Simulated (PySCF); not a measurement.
Mapped SMILES: `[CH3:1]/[CH:2]=[C:3](\[CH3:4])[CH2:5][SiH3:6]`; H(Xn) means a hydrogen on atom n.

- geometry from GFN2-xTB
- σ from GIAO-PBE0/pcSseg-1
- program: PySCF
- rapidly exchanging positions averaged, one computed conformer, non-relativistic, isolated molecule

Scale: TMS for 13C (σ = 186.93 ppm) (reference shieldings calculated alike).

Do the 13C shifts follow the atomic charges (in e)? Tabulate both.

Answers


```csv
atoms,hybridisation,δ (ppm),σ para (ppm),Hirshfeld,IAO,Mulliken,ESP-fitted
C3,sp2,143.4,-220,+0.00,+0.01,-0.41,+0.16
C2,sp2,124.9,-194,-0.06,-0.18,-0.15,-0.10
C5,sp3,26.0,-90,-0.15,-0.53,-0.41,-0.47
C4,sp3,19.9,-82,-0.12,-0.43,-0.17,-0.56
C1,sp3,15.7,-77,-0.12,-0.43,-0.22,-0.54
```

Correlation coefficients of δ with charge over these carbons: Hirshfeld +0.91, IAO +0.95, Mulliken -0.16, ESP-fitted +0.98; with the paramagnetic shielding -1.00. With so few points, grouped by hybridisation, these coefficients are fragile. Charge is one influence among several: hybridisation and low-lying excitations act through the paramagnetic term.

Shifts are as computed. Against solution values, carbons near 30 ppm lie about +3 ppm off and those near 130 ppm about +5 ppm. Of 1309 compounds with measured shifts, 239 miss one by over three times the rms of a fit or turn the order of signals round; such compounds aren't used in these exercises.

Cost: the PBE0/pcSseg-1 NMR shielding run behind this (18 atoms in its input) took 38 s of wall time on one thread of Arm Neoverse N1, with a peak memory of 0.76 GiB. The host was shared with other jobs.
